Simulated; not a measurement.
Reaction (isomerisation): `CC[SiH](Cl)OC` → `CC(C)O[SiH2]Cl`

Program: an electronic-structure code. Geometries: PBE0-D4/def2-TZVP. ΔE: electronic, gas phase. CBS: MP2 limit from def2 TZ/QZ plus the TZ coupled-cluster correction, frozen cores. Each species was taken in one conformer, which may not be the lowest.

```json
{"species": "`CC[SiH](Cl)OC`", "MP2/CBS(def2) energy (Eh)": "-943.60247"}
{"species": "`CC(C)O[SiH2]Cl`", "MP2/CBS(def2) energy (Eh)": "-943.59630"}
```

Problem. Work out ΔE.

Solution. ΔE = (-943.59630) − (-943.60247) = 0.00617 Eh = +3.9 kcal/mol. CCSD(T)/CBS gives +3.5 kcal/mol.

Largest T1 diagnostic among the species: 0.010.

Wall times of runs on species here: PBE0-D4/def2-TZVP relaxation (2 runs), 42 s to 2.9 min each. They ran on one NVIDIA H100 GPU, with 2 threads of AMD EPYC 7R13 (where recorded). Some shared hosts and GPUs; development build.
